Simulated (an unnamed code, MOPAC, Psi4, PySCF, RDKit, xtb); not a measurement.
Two geometries of SMILES [GeH3][CH2]c1ccco1 (C5H8GeO), relaxed at B3LYP-D3(BJ)/def2-SVP with one dihedral held; other torsions can differ between them too.

Structure A

```
15

Ge     2.3909    -0.0327     0.6035
C      1.0605    -0.6027    -0.7500
C     -0.3261    -0.1692    -0.4271
C     -1.0887    -0.1900     0.7130
C     -2.3669     0.3626     0.3632
C     -2.2879     0.6838    -0.9608
O     -1.0585     0.3662    -1.4467
H      3.7889    -0.5502     0.2003
H      2.4104     1.5056     0.6955
H      2.0165    -0.6200     1.9800
H      1.1300    -1.6996    -0.8504
H      1.3540    -0.1737    -1.7197
H     -0.7749    -0.5565     1.6878
H     -3.2257     0.5044     1.0156
H     -2.9827     1.1289    -1.6676
```

Structure B

```
15

Ge    -2.3986     0.0066     0.6041
C     -1.0462    -0.6392    -0.7011
C      0.3418    -0.2260    -0.3746
C      1.3631     0.3186    -1.1073
C      2.4594     0.5189    -0.2002
C      2.0240     0.0881     1.0185
O      0.7425    -0.3596     0.9247
H     -3.8054    -0.2790     0.0330
H     -2.2308     1.5239     0.8197
H     -2.2453    -0.7292     1.9476
H     -1.1405    -1.7392    -0.7358
H     -1.3127    -0.2615    -1.6987
H      1.3363     0.5456    -2.1707
H      3.4400     0.9301    -0.4299
H      2.4788     0.0364     2.0037
```

Which is lower in energy at the level CCSD(T) on RHF/cc-pVDZ, cores with 3d frozen // B3LYP-D3(BJ)/def2-SVP run with the unnamed code, and by how much?

B is lower, by 0.83 kcal/mol (dihedral Ge1–C2–C3–O7: 135° in A, 45° in B).

E(B) − E(A) in kcal/mol at the other levels, on the same two geometries: B3LYP/def2-TZVP // B3LYP-D3(BJ)/def2-SVP (Psi4) -0.56; B3LYP-D3(BJ)/def2-TZVP // B3LYP-D3(BJ)/def2-SVP (Psi4) -0.42; PBE/def2-TZVP // B3LYP-D3(BJ)/def2-SVP (Psi4) -0.36; PBE-D3(BJ)/def2-TZVP // B3LYP-D3(BJ)/def2-SVP (Psi4) -0.29; wB97X-D/def2-TZVP // B3LYP-D3(BJ)/def2-SVP (Psi4) -0.29; RHF/cc-pVDZ // B3LYP-D3(BJ)/def2-SVP (unnamed code) -1.17; MP2 on RHF/cc-pVDZ, cores with 3d frozen // B3LYP-D3(BJ)/def2-SVP (unnamed code) -0.73; CCSD on RHF/cc-pVDZ, cores with 3d frozen // B3LYP-D3(BJ)/def2-SVP (unnamed code) -0.89; RHF/cc-pVTZ // B3LYP-D3(BJ)/def2-SVP (unnamed code) -0.96; MP2 on RHF/cc-pVTZ, cores with 3d frozen // B3LYP-D3(BJ)/def2-SVP (unnamed code) -0.52; UFF // B3LYP-D3(BJ)/def2-SVP (RDKit) 0.47; AM1, restricted, heats of formation // B3LYP-D3(BJ)/def2-SVP (MOPAC) 0.60; PM7, restricted, heats of formation // B3LYP-D3(BJ)/def2-SVP (MOPAC) 0.26; GFN1-xTB // B3LYP-D3(BJ)/def2-SVP (xtb) -2.18; restricted B3LYP/6-31G*, spherical d, density fitting // B3LYP-D3(BJ)/def2-SVP (PySCF) -0.78; restricted BP86/6-31G*, spherical d, density fitting // B3LYP-D3(BJ)/def2-SVP (PySCF) -0.64; restricted B3LYP/3-21G, density fitting // B3LYP-D3(BJ)/def2-SVP (PySCF) -1.87; restricted Hartree-Fock/6-31G*, spherical d, density fitting // B3LYP-D3(BJ)/def2-SVP (PySCF) -0.95.
